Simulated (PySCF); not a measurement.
Predicted microwave data (PBE0/pcSseg-1 in PySCF (dipole) on a GFN2-xTB geometry, gas phase) for one isomer of C6H14OSi2:

- Rotational constants: A = 2206, B = 533.3, C = 466.2 MHz
- Dipole components: |μa| = 1.72 D, |μb| = 0.98 D, |μc| = 0.09 D
- Inertial defect: -92.66 u·Å²
- κ: -0.92

Question: Which candidate fits, each taken in the one conformer that was computed?
A. `[CH2:1]=[C:2]([CH3:3])[Si@:4]1([CH3:5])[CH2:6][Si@@H:7]([OH:8])[CH2:9]1` with C1–C2–Si4–C5 -3°, C6–Si7–O8–H -67°
B. `[CH3:1][O:2][C@@H:3]1[CH2:4][CH:5]=[C:6]([SiH2:7][SiH3:8])[CH2:9]1` with C1–O2–C3–C4 -76°, C5–C6–Si7–Si8 -118°
C. `[CH2:1]=[CH:2][CH2:3][C@:4]1([CH3:5])[CH2:6][SiH2:7][O:8][SiH2:9]1` with C1–C2–C3–C4 120°, C2–C3–C4–C5 -61°, C3–C4–C6–Si7 -156°, C4–C6–Si7–O8 25°, C6–Si7–O8–Si9 -6°, Si7–O8–Si9–C4 -10°
D. `[CH3:1][SiH:2]([CH3:3])/[CH:4]=[CH:5]\[C:6](=[O:7])[CH2:8][SiH3:9]` with C1–Si2–C4–C5 173°, C4–C5–C6–O7 1°, C5–C6–C8–Si9 87°

Answer: B. It is CO[C@@H]1CC=C([SiH2][SiH3])C1, a near-prolate asymmetric top, point group C1. The candidates at the same level (rigid rotor, commonest isotopes):

| SMILES | A (MHz) | B (MHz) | C (MHz) | μa (D) | μb (D) | μc (D) | Δ (u·Å²) | point group | rotor |
| --- | --- | --- | --- | --- | --- | --- | --- | --- | --- |
| C=C(C)[Si@]1(C)C[Si@@H](O)C1 | 2002 | 747.7 | 629.6 | 0.12 | 0.17 | 1.20 | -125.60 | C1 | asymmetric top |
| CO[C@@H]1CC=C([SiH2][SiH3])C1 | 2206 | 533.3 | 466.2 | 1.72 | 0.98 | 0.09 | -92.66 | C1 | near-prolate asymmetric top |
| C=CC[C@]1(C)C[SiH2]O[SiH2]1 | 2483 | 732.8 | 657.0 | 1.09 | 1.33 | 0.25 | -123.93 | C1 | near-prolate asymmetric top |
| C[SiH](C)/C=C\C(=O)C[SiH3] | 2571 | 529.5 | 500.3 | 2.09 | 0.92 | 1.86 | -140.77 | C1 | near-prolate asymmetric top |

`C[SiH](C)/C=C\C(=O)C[SiH3]` has A 17 % too high; `C=CC[C@]1(C)C[SiH2]O[SiH2]1` has C 41 % too high; `C=C(C)[Si@]1(C)C[Si@@H](O)C1` has B 40 % too high. No structure here is proved a minimum.

Cost: 4 timed runs behind this (PBE0/pcSseg-1 NMR shielding; inputs of 23 atoms) took 39 s to 2.4 min of wall time each, on one thread of various Arm Neoverse and Intel Xeon processors (where recorded). Some hosts were shared, so the times are rough.
